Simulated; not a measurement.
Task: The table gives one normalised radial function P(r) = r R(r) of Am47+ in [Kr] 4d10 4f2 (r in bohr). All-electron calculation, scalar-relativistic Kohn-Sham, PBE, spin-unpolarised, spherical densities, point nucleus. Program: a radial shooting solver on a logarithmic mesh with Libxc functionals.

r               P
0.0005973   0.0060
0.0007593   0.0088
0.0009653   0.0129
0.001227    0.0188
0.00156     0.0275
0.001967    0.0396
0.002501    0.0577
0.003179    0.0835
0.004042    0.1203
0.005138    0.1717
0.006531    0.2421
0.008303    0.3357
0.01056     0.4547
0.01342     0.5964
0.01706     0.7481
0.02169     0.8809
0.02735     0.9438
0.03477     0.8728
0.0442      0.5927
0.05618     0.0756
0.07142    -0.5948
0.0908     -1.1718
0.1154     -1.2920
0.1467     -0.6869
0.1865      0.5155
0.2371      1.6982
0.2991      2.1491
0.3802      1.7238
0.4833      0.9006
0.6144      0.2937
0.781       0.0543
0.9929      0.0050

Which n and l does it have? It may be an empty orbital.

Result: n = 4, l = 1: the number of nodes gives n - l - 1 = 2, the rise at small r (about r^(l+1), flatter next to the nucleus through relativity) gives l, and the extent must fit the shell. The curve is that of 4p. 4p: eigenvalue -3091.4 eV, 2 radial nodes at r = 0.0578, 0.170 bohr, <r> = 0.306 bohr, 90 % of the charge inside 0.438 bohr.

The calculation behind this needed 0.18 s on one thread (processor not recorded).
